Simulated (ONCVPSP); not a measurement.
# Plane-wave convergence, ONCV potential for iron

Fe, optimised norm-conserving Vanderbilt (ONCV), made with ONCVPSP 4.0.1 (LDA (Perdew-Wang 92), scalar-relativistic). Core [Ar], reference 3d6 4s1 (charge +1). Waves: 4s: rc 1.85 bohr, ncon 4, nbas 8, qcut 3.2 1/bohr, 2 projectors, debl 3.8 Ha; p scattering state at 0.06 Ha: rc 1.95 bohr, ncon 4, nbas 9, qcut 3.8 1/bohr, 3 projectors, debl 3.4 Ha; 3d: rc 1.55 bohr, ncon 3, nbas 8, qcut 10.6 1/bohr, 1 projector; f scattering state at 0.04 Ha: rc 1.40 bohr, ncon 5, nbas 9, qcut 8 1/bohr, 2 projectors, debl 2.8 Ha. Local part: polynomial inside 1.10 bohr (lpopt 5, dvloc0 0 Ha). Core correction: Teter function, fcfact 6, rcfact 1.55.

In the p channel the program set the typed energies aside and used 0.050, 3.450, 6.850 Ha.

Task: For each optimised wave give the share of its norm inside rc, the residual kinetic energy above qcut (Ha) and the cutoffs (Ha) for errors of 10, 1, 0.1 and 0.01 mHa per electron.

Result:

```csv
wave,norm inside rc,residual KE,10 mHa,1 mHa,0.1 mHa,0.01 mHa
4s,0.188,5.6e-04,2.9,4.6,38.0,52.4
s projector 2,0.102,1.5e-01,14.2,61.3,72.0,97.6
p projector 1,0.066,1.7e-04,1.1,3.8,25.1,69.7
p projector 2,0.120,4.5e-02,25.6,87.2,101.8,146.0
p projector 3,0.108,2.8e-01,69.1,112.6,134.4,179.3
3d,0.805,5.2e-07,34.7,41.5,46.6,51.0
f projector 1,0.000,1.4e-07,0.7,1.7,4.8,13.2
f projector 2,0.133,9.2e-04,21.5,31.6,51.7,105.5
```

The occupied waves need 42 Ha and 47 Ha for 1 and 0.1 mHa. Rows with under 1 % of the norm inside rc give no meaningful cutoff. The cutoffs count occupied waves only; projector 3 of the p channel, the hardest unoccupied one, needs 113 Ha at the loose tolerance. Note: ghosts flagged at negative energy: p at -71781.0 eV; GHOST(+) flagged for s at 2.16 eV, p at 205.7 eV. A true bound ghost makes a file unfit for plane-wave use. 3 of 4 tests not solved or not reliable.

Run time: the ONCVPSP run behind this took 4.4 s on one thread (processor not recorded).
